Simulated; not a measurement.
Values are calculated unless marked as measured or tabulated.
All-electron atom: Co+ in [Ar] 3d8. Code: a radial shooting solver on a logarithmic mesh with Libxc functionals. Model: Dirac Kohn-Sham, PBE, spin-unpolarised, spherical densities, finite nucleus; open shells fill j = l - 1/2 first; Fermi nuclear charge, rms radius 3.7875 fm.

Unscreened Slater integrals over Kohn-Sham orbitals (cm^-1). Large and small components are both included. Empty in this configuration: 4s1/2.

integral,value
"F0(3d5/2,3d5/2)",182610
"F2(3d5/2,3d5/2)",80773
"F4(3d5/2,3d5/2)",49591
"F0(3d5/2,3d3/2)",183270
"F2(3d5/2,3d3/2)",81097
"G2(3d5/2,3d3/2)",81034
"G4(3d5/2,3d3/2)",49759
"F0(3d5/2,3p3/2)",207110
"F2(3d5/2,3p3/2)",94655
"G1(3d5/2,3p3/2)",117190
"G3(3d5/2,3p3/2)",70215
"F0(3d5/2,3p1/2)",208200
"G3(3d5/2,3p1/2)",70463
"F0(3d5/2,4s1/2)",90159
"G2(3d5/2,4s1/2)",12971
"F0(3d3/2,3d3/2)",183940
"F2(3d3/2,3d3/2)",81426
"F0(3d3/2,3p3/2)",207960
"F2(3d3/2,3p3/2)",95137
"G1(3d3/2,3p3/2)",117760
"G3(3d3/2,3p3/2)",70572
"F0(3d3/2,3p1/2)",209060
"G1(3d3/2,3p1/2)",118350
"F0(3d3/2,4s1/2)",90249
"G2(3d3/2,4s1/2)",12795
"F0(3p3/2,3p3/2)",240180
"F2(3p3/2,3p3/2)",119620
"F0(3p3/2,3p1/2)",241650
"G2(3p3/2,3p1/2)",120250
"F0(3p3/2,4s1/2)",93183
"G1(3p3/2,4s1/2)",5049.0
"F0(3p1/2,3p1/2)",243150
"F0(3p1/2,4s1/2)",93270
"G1(3p1/2,4s1/2)",4972.6
"F0(4s1/2,4s1/2)",71845

Timing: the calculation behind this took 0.09 s (wall time) on one thread of Arm Neoverse V2. The host was shared with other jobs.
